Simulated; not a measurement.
Problem. The francium ion Fr+ is in [Rn]. Calculated with a radial shooting solver on a logarithmic mesh with Libxc functionals: Dirac Kohn-Sham, PBE, spin-unpolarised, spherical densities, finite nucleus; Fermi nuclear charge, rms radius of each element as measured or else 0.836 A^(1/3) + 0.57 fm. Sub-shells are occupied by j as written (lower j first in brackets). One electron is removed from 5d5/2, 6p3/2, 6p1/2, 6s1/2 in turn, with full relaxation. Which removal costs least, and what does each cost?

Solution. 6p3/2 20.684 eV; 6p1/2 25.744 eV; 6s1/2 38.964 eV; 5d5/2 68.357 eV. The 6p3/2 electron leaves first.

Timing: 5 timed runs behind this took 0.22 to 0.23 s of wall time each (median 0.23 s), on one thread (processor not recorded).
